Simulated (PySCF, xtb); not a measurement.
One start, two levels: BH3N (intended: SMILES [BH]N), torsions set: H3-B1-N2-H4 = 60 deg.

```xyz
5

B      0.4535     0.5097    -0.6626
N      0.0526    -0.3551     0.3250
H     -0.2831     1.2960    -1.1254
H     -0.6978    -1.0320     0.2253
H      0.4748    -0.4185     1.2376
```
Charge 0, spin multiplicity 2.

With GFN2-xTB in xtb 6.7.1 the first stationary point (minimum) lies 11.5 kcal/mol below the start; the intended bonds are there; point group Cs.

Q: What does PBE-D3(BJ)/def2-SVP, unrestricted, density fitting (PySCF 2.14.0) give from the same start?

A: The same connectivity: the first stationary point (minimum) lies 16.8 kcal/mol below the start; the intended bonds are there; point group Cs.
Bonds (Å): B1–N2 1.384, B1–H3 1.216, N2–H4 1.027, N2–H5 1.022; angles (°): N2–B1–H3 125.3, B1–N2–H4 124.0, B1–N2–H5 123.4, H4–N2–H5 112.6. GFN2-xTB: This xTB method has no spin polarisation; the multiplicity only sets the occupations.
PBE-D3(BJ): <S²> = 0.75. Bonds are judged by distance (1.2 times the sum of covalent radii, 1.32 for bridging hydrogen, 1.5 where pieces are held stiffly; atoms across a flat four-ring of two O, N, S or halogen bridges, and doubly bridged s-block atoms, are not joined).
